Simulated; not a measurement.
Input (B3LYP-D3(BJ)/def2-TZVP):

Input:
```yaml
crystal:
  periodic: [false, false, false]
  atoms:
    - {symbol: Li, position_ang: [0.00090195, 0.02829189, -0.00158629]}
    - {symbol: F, position_ang: [1.95048337, 0.02984659, -0.03147584]}
    - {symbol: F, position_ang: [-0.96922715, 1.70927037, 0.01035491]}
    - {symbol: F, position_ang: [-0.98257830, -1.67260119, 0.01667099]}
basis:
  gaussian:
    orbitals: def2-TZVP
hamiltonian:
  xc: b3lyp
  dispersion: d3bj
total_charge: -2
relax: {f_tol: 0.002, max_steps: 150}
```

End of the output:

```
the calculation of the forces begins
reference -8360.94631601 eV, -307.2591098603 hartree; 16, 16 occupied and 91, 91 virtual orbitals, 597 factors
relax step   4: F+E_penalty+E_count = -8360.99246850 eV  Δ(F+E_penalty+E_count) = -1.412e-4 eV  max|allowed force component| = 1.499e-3 eV/Å  Δτ_max = 0.0055 Å  (21 SCF iters, accepted)
integrals: 0.02 GiB planned
597 factors; their error is unknown
mean field: 0.23 GiB planned
mean field -8360.94605176 eV, -307.2591001495 hartree, gradient 1.2e-5 eV, S^2 0.000000; 1 other end points of the search recorded, 0 dependent functions left out
the calculation of the forces begins
reference -8360.94631601 eV, -307.2591098603 hartree; 16, 16 occupied and 91, 91 virtual orbitals, 597 factors
Total energy: -8360.99273274 eV, -307.2608156438 hartree
Atom 0 at    -0.000044     0.023400    -0.001509 Å, force    -0.000340     0.001137     0.000002 eV/Å
Atom 1 at     1.875204     0.024332    -0.030327 Å, force    -0.000116    -0.001499     0.000005 eV/Å
Atom 2 at    -0.937299     1.647586     0.009958 Å, force    -0.000742     0.000370     0.000011 eV/Å
Atom 3 at    -0.938282    -1.600510     0.015842 Å, force     0.001198    -0.000008    -0.000018 eV/Å
Dipole moment:     0.000047    -0.000251    -0.000000 e Å
```
